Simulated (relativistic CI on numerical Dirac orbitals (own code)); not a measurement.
# What each ingredient does to the levels of Mt49+

Base calculation: Dirac-Coulomb-Breit CI, separate exchange-only KLI orbitals for each configuration, model QED (radiative potential, 1s self-energy scaled to tabulated hydrogen-like ionisation energies), unscaled Slater integrals.

Configurations in the expansion (outside the closed core [Ar] 3d10 4s2): 4p⁶4d¹⁰4f¹⁴, 4p⁶4d¹⁰4f¹³5s, 4p⁶4d¹⁰4f¹²5s², 4p⁶4d¹⁰4f¹³5p, 4p⁶4d¹⁰4f¹²5s5p, 4p⁶4d⁹4f¹⁴5s, 4p⁶4d¹⁰4f¹³5d, 4p⁶4d⁹4f¹³5s², 4p⁶4d¹⁰4f¹²5p², 4p⁶4d¹⁰4f¹²5s5d, 4p⁶4d¹⁰4f¹³5f, 4p⁶4d⁹4f¹³5s5p, 4p⁶4d⁹4f¹⁴5p, 4p⁶4d¹⁰4f¹²5p5d, 4p⁶4d¹⁰4f¹³6s, 4p⁶4d¹⁰4f¹³5g, 4p⁶4d⁸4f¹⁴5s², 4p⁶4d⁹4f¹³5p², 4p⁶4d⁹4f¹³5s5d, 4p⁶4d¹⁰4f¹²5d², 4p⁶4d¹⁰4f¹³6p, 4p⁵4d¹⁰4f¹³5s², 4p⁶4d⁹4f¹⁴5d, 4p⁵4d¹⁰4f¹⁴5s, 4p⁶4d⁸4f¹⁴5s5p, 4p⁶4d⁹4f¹³5p5d, 4p⁶4d¹⁰4f¹³6d, 4p⁵4d¹⁰4f¹³5s5p, 4p⁶4d⁹4f¹⁴5f, 4p⁶4d¹⁰4f¹³6f, 4p⁶4d⁸4f¹⁴5p², 4p⁶4d⁸4f¹⁴5s5d, 4p⁶4d¹⁰4f¹³7s, 4p⁶4d⁹4f¹³5d², 4p⁵4d¹⁰4f¹⁴5p, 4p⁶4d⁹4f¹⁴6s. Levels of other configurations are missing.

Variants: (1) configuration mixing switched off. Shifts of the energy above 4p⁶4d¹⁰4f¹⁴ ¹S0, in eV, for the lowest level and the first level of each name with at least 55 % of one term (blank where a level changes its place among those of its configuration and J or its character, or is not in the variant):

```
               Level     Base    Δ(1)
     4p⁶4d¹⁰4f¹⁴ ¹S0    0.000   0.000
  4p⁶4d¹⁰4f¹³5s ³F°4  372.489  +0.036
  4p⁶4d¹⁰4f¹³5s ³F°2  404.861  +0.101
   4p⁶4d¹⁰4f¹³5p ³D3  479.771  +0.018
   4p⁶4d¹⁰4f¹³5p ³G3  512.277  -0.212
   4p⁶4d¹⁰4f¹³5p ³G5  715.876  -0.219
   4p⁶4d¹⁰4f¹³5p ³F4  720.292  -0.315
   4p⁶4d¹⁰4f¹³5p ³D1  746.075  +0.293
  4p⁶4d¹⁰4f¹²5s² ³H6  756.888  +1.200
  4p⁶4d¹⁰4f¹²5s² ³F4  758.841  +1.421
  4p⁶4d¹⁰4f¹²5s² ³P0  779.530  +2.190
  4p⁶4d¹⁰4f¹²5s² ³H5  788.343  +1.190
  4p⁶4d¹⁰4f¹²5s² ³F3  791.619  +1.390
  4p⁶4d¹⁰4f¹²5s² ³P2  798.542  +1.614
  4p⁶4d¹⁰4f¹²5s² ¹I6  800.083  +1.284
  4p⁶4d¹⁰4f¹²5s² ³P1  803.247  +1.762
  4p⁶4d¹⁰4f¹²5s² ³H4  822.062  +1.272
  4p⁶4d¹⁰4f¹²5s² ¹S0  845.079  +2.294
  4p⁶4d¹⁰4f¹³5d ³P°2  874.222  +1.235
    4p⁶4d⁹4f¹⁴5s ³D3  874.547  -0.768
4p⁶4d¹⁰4f¹²5s5p ³P°0  875.152  +0.802
    4p⁶4d⁹4f¹⁴5s ¹D2  876.672  -0.746
```

At this charge energies of transitions that change n are usually good to better than 1 %, and those within a shell (Δn = 0) to a few per cent.

Ionisation energy from the two ground configurations alone: base 2734.08 eV.

LS names give the leading component of a level, which can be under half, so a name can repeat, a term be missing and a line seem to break the LS rules.

Run times: two timed runs behind this took 11 s of wall time each, on one thread (processor not recorded).
